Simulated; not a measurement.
Ru3.5+, configuration [Kr] 4d(up 3.5, down 1) (fractional occupations, a model configuration). Method: scalar-relativistic Kohn-Sham, PBE, spin-polarised, spherical densities, finite nucleus; Fermi nuclear charge, rms radius 4.4809 fm; computed with a radial shooting solver on a logarithmic mesh with Libxc functionals.

Normalised radial functions P(r) = r R(r), r in bohr:

r,4s up,4s down
0.001703,0.0632,0.0635
0.002521,0.0882,0.0886
0.003761,0.1214,0.1221
0.00561,0.1621,0.1629
0.008303,0.2051,0.2062
0.01239,0.2409,0.2421
0.01848,0.2447,0.2460
0.02735,0.1825,0.1835
0.0408,0.0189,0.0190
0.06086,-0.2267,-0.2279
0.09007,-0.4066,-0.4087
0.1344,-0.2747,-0.2761
0.2005,0.2468,0.2483
0.2967,0.6370,0.6403
0.4426,0.1943,0.1940
0.6603,-0.8002,-0.8056
0.9771,-1.1488,-1.1492
1.458,-0.6333,-0.6291
2.175,-0.1423,-0.1418
3.218,-0.0111,-0.0113
4.801,-0.0002,-0.0002

4s up: eigenvalue -119.78 eV, 3 radial nodes at r = 0.0422, 0.170, 0.480 bohr, <r> = 1.01 bohr, 90 % of the charge inside 1.46 bohr. 4s down: eigenvalue -117.79 eV, 3 radial nodes at r = 0.0422, 0.170, 0.480 bohr, <r> = 1.01 bohr, 90 % of the charge inside 1.46 bohr.

The calculation behind this took 0.23 s (wall time) on one thread (processor not recorded).
